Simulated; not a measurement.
Input:

Input:
```yaml
crystal:
  periodic: [false, false, false]
  atoms:
    - {symbol: C, position_ang: [2.37587902, -0.70734056, -0.10090628]}
    - {symbol: C, position_ang: [1.25254777, 0.31335008, -0.00153415]}
    - {symbol: N, position_ang: [-0.04232483, -0.30645435, -0.02222167]}
    - {symbol: C, position_ang: [-1.12143045, 0.63600923, 0.07037425]}
    - {symbol: C, position_ang: [-2.48010887, -0.04733917, 0.04618282]}
    - {symbol: H, position_ang: [2.32764112, -1.41017484, 0.73177399]}
    - {symbol: H, position_ang: [2.29236723, -1.27778516, -1.02679941]}
    - {symbol: H, position_ang: [3.35101086, -0.21675785, -0.08353344]}
    - {symbol: H, position_ang: [1.32330339, 1.04296036, -0.82557443]}
    - {symbol: H, position_ang: [1.35829513, 0.91162963, 0.91893257]}
    - {symbol: H, position_ang: [-1.00891641, 1.23336909, 0.99063600]}
    - {symbol: H, position_ang: [-1.04390815, 1.36469982, -0.75387100]}
    - {symbol: H, position_ang: [-2.57163872, -0.74428943, 0.88017440]}
    - {symbol: H, position_ang: [-2.60691261, -0.61189974, -0.87839899]}
    - {symbol: H, position_ang: [-3.28629282, 0.68535101, 0.11751215]}
basis:
  gaussian:
    orbitals: 6-31G
magnetization: {spin_polarized: true, initial_magnetization: 1}
correlation: {method: ccsd_t, electrons: outside_noble_gas}
```

Problem. Which total energy does the run end on?

Solution. -212.12970 Eh (CCSD(T)/6-31G). The basis has 65 functions.

It need not be the lowest isomer of its formula.
